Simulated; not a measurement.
Reactions of `NB[SiH2]Cl`.

Isolated molecules relaxed with PBE0-D4/def2-TZVP; ΔE leaves out vibrations. CBS: MP2 limit from def2 TZ/QZ plus the TZ coupled-cluster correction, frozen cores. This one scheme is used for every species. Functionals use def2-TZVPP. For Se outer-core shells are correlated without core-valence functions, which leaves a few kJ/mol of doubt a bond. Scalar relativity is left out up to krypton. Each species was taken in one conformer, which may not be the lowest.

| reaction | ωB97M-V (kJ/mol) |
| --- | --- |
| `NB[SiH2]Cl` + `O[SiH3]` → `NBO[SiH3]` + `[SiH3]Cl` | -137 |
| `NB[SiH2]Cl` → `BN[SiH2]Cl` | -68 |
| `NB[SiH2]Cl` + H₂S → `NBS` + `[SiH3]Cl` | -81 |
| `NB[SiH2]Cl` + CH₃NH₂ → `CNBN` + `[SiH3]Cl` | -113 |
| `NB[SiH2]Cl` + `[CH3][AlH][OH]` → `[CH3][AlH][O]BN` + `[SiH3]Cl` | -134 |
| `NB[SiH2]Cl` + H₂Se → `NB[SiH2][SeH]` + HCl | 34 |
| `NB[SiH2]Cl` + `O[SiH](F)S` → `O[SiH](F)S[SiH2]Cl` + `BN` | -85 |
| `NB[SiH2]Cl` + `CCSS` → `CCS[SiH2]Cl` + `NBS` | -170 |
| `NB[SiH2]Cl` + `BN[SiH2][SiH3]` → `BN([SiH2][SiH3])[SiH2]Cl` + `BN` | -74 |
| `NB[SiH2]Cl` + H₂ → `B[SiH2]Cl` + NH₃ | 136 |

Give the CCSD(T)/CBS values in the same order. (An estimate is asked.)

The calculation gave: -133, -67, -79, -109, -130, 29, -83, -170, -74, 132 kJ/mol.

Largest T1 diagnostic: 0.013, for `BN[SiH2][SiH3]`.

Wall-clock times of runs on species here (2 to 15 atoms): PBE0-D4/def2-TZVPP single point (24 runs), 0.05 to 6.5 s each on 2 to 4 threads, plus one NVIDIA H100 GPU for 2 of the runs; PBE0-D4/def2-TZVP vibrational analysis (19 runs), 0.15 s to 3.1 min each on 2 to 4 threads. They ran on various AMD EPYC and Arm Neoverse processors (where recorded). Some hosts and some GPUs were shared, and the program was a development build.
